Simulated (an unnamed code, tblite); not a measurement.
Removing and adding an electron: Ag(CO)(OMe) (C₂H₃AgO₂). The state is a singlet with charge 0. Geometry: B3LYP-D4/def2-SVP. The unnamed code, gas phase; energy differences of separate SCF runs; the oxidised species was run as a doublet alone; the reduced species was run as a doublet alone.

```
atom   x (Å)   y (Å)   z (Å)
 Ag1  -0.934  -0.640  -0.636
  C2  -1.633  -2.198  -1.639
  O3  -1.986  -3.111  -2.208
  O4  -0.318   0.942   0.351
  C5   0.935   1.183   0.902
  H6   1.225   0.456   1.693
  H7   0.951   2.185   1.381
  H8   1.761   1.183   0.156
```

In the def2 sets Ag takes a core potential; there is no spin–orbit coupling. The xTB rows come from tblite.

```csv
level,−HOMO (eV),vertical IE (eV),−LUMO (eV),vertical EA (eV),HOMO–LUMO gap (eV),IE − EA (eV),remarks
GFN1-xTB,10.53,13.96,8.83,5.02,1.70,8.94,–
GFN2-xTB,10.09,13.07,8.79,5.10,1.30,7.97,–
PBE-D4/def2-TZVP,5.15,8.38,3.17,–,1.98,–,–
PBE-D4/def2-TZVPD,5.20,–,3.20,0.32,1.99,–,HOMO above zero (-1 doublet)
r2SCAN-D4/def2-TZVP,5.31,8.27,3.04,–,2.27,–,–
r2SCAN-D4/def2-TZVPD,5.35,–,3.06,0.34,2.28,–,HOMO above zero (-1 doublet)
PBE0-D4/def2-TZVP,6.25,8.19,2.33,–,3.92,–,–
PBE0-D4/def2-TZVPD,6.30,–,2.36,0.37,3.93,–,HOMO above zero (-1 doublet)
```

   A HOMO above zero means that the electron is unbound at that level or that self-interaction error raises the level; the energy of removing that electron tells which. Raw xTB energy differences between charge states are shifted by several eV; the methods need an empirical correction for them.

Time and hardware: timed runs behind this (inputs of 8 atoms) on Arm Neoverse V2. Of these: r2SCAN-D4/def2-TZVPD single point in the unnamed code (2 runs), 4.3 to 19 s each on 4 threads. The hosts were shared with other jobs. The unnamed code was a development build.
